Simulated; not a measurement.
Isolated molecules relaxed with PBE0-D4/def2-TZVP; ΔE leaves out vibrations. CCSD(T)/CBS is the MP2 limit (def2-TZVPP, def2-QZVPP) plus CCSD(T) − MP2 in def2-TZVPP, frozen cores. This one scheme is used for every species. Functionals use def2-TZVPP. For Ge outer-core shells are correlated without core-valence functions, which leaves a few kJ/mol of doubt a bond. Scalar relativity is left out up to krypton. One conformer a species, not always the lowest.

Consider the formal exchange of groups at a Ge–C bond: `[CH3][GeH2][CH2][AlH2]` + `BC` → `C[BH][GeH2][CH3]` + `[CH3][AlH2]`.

| level | ΔE (kcal/mol) |
| --- | --- |
| r2SCAN-D4 | 1.6 |
| ωB97X-V | 1.5 |
| SCS-MP2/def2-TZVPP | 2.8 |
| CCSD/CBS(def2) | 1.3 |

**Question.** What does CCSD(T)/CBS give? (Estimate.)

**Answer.** Computed: +1.9 kcal/mol. The listed levels differ from it by -0.3, -0.4, 0.9, -0.6 kcal/mol.

Largest T1 diagnostic among the species: 0.011.

In def2-TZVPP, CCSD(T) changes the Hartree–Fock value by +2.3 kcal/mol (the triples alone add +0.6 kcal/mol) and MP2 changes it by +3.6 kcal/mol. The D4 term adds +1.2 kcal/mol with B3LYP and +0.6 kcal/mol with PBE0; it sums over pairs of atoms, weighted by their polarisabilities, and B3LYP, whose exchange is more repulsive, gets the larger term.

B3LYP here is the variant with VWN-RPA as its local correlation; programs differ in this.

CCSD(T)/CBS has its own doubt, a few kJ/mol and more with outer-core shells, so smaller differences from it don't rank the levels.

Wall times of runs on species here (7 to 13 atoms): PBE0-D4/def2-TZVPP single point (4 runs), 1.2 to 4.3 s each on 2 to 4 threads; CCSD(T)/def2-QZVPP single point (2 runs), 6.5 s to 6.2 min each on 2 threads, plus one NVIDIA H100 GPU for one of the runs. The processor was Arm Neoverse V1 (where recorded). Some hosts and some GPUs were shared, so the times are rough. The program was a development build.
